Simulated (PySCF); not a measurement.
Bh⁶⁶⁺: ionisation energy

Bh⁶⁶⁺ [Kr] 4d5 (6S) → Bh⁶⁷⁺ [Kr] 4d4 (5D), as a difference of total energies. Calculation: PySCF 2.14, in an uncontracted even-tempered set (17 s from 11 bohr⁻², ratio 2.5; 14 p from 14 bohr⁻², ratio 2.5; 8 d from 14 bohr⁻², ratio 2.5; 4 f from 63 bohr⁻², ratio 2.7; 3 g from 95 bohr⁻², ratio 2.7); scalar relativity by spin-free X2C-1e. Correlated levels: outer shells: [Ar] 3d10 frozen; virtual orbitals above 40 to 60 times the deepest correlated orbital energy dropped. The calculations carry no spin-orbit coupling.

```csv
method,ionisation energy (eV)
UHF,4733.3
LDA,4732.0
PBE,4732.3
PBE0,4733.1
r2SCAN,4734.0
B2PLYP,4733.0
PBEsol,4732.0
MP2 (outer shells),4733.2
SCS-MP2 (outer shells),4733.0
```

Spin-orbit coupling is strong in these open shells (close to jj coupling). The scalar numbers leave it out and a first-order estimate fails, so it can dominate the gap to the real levels.

Breit and QED terms and the two-electron picture change are absent.

For comparison: 4660 ± 40 eV (theoretical estimate listed by NIST; NIST Atomic Spectra Database, ionization energies).
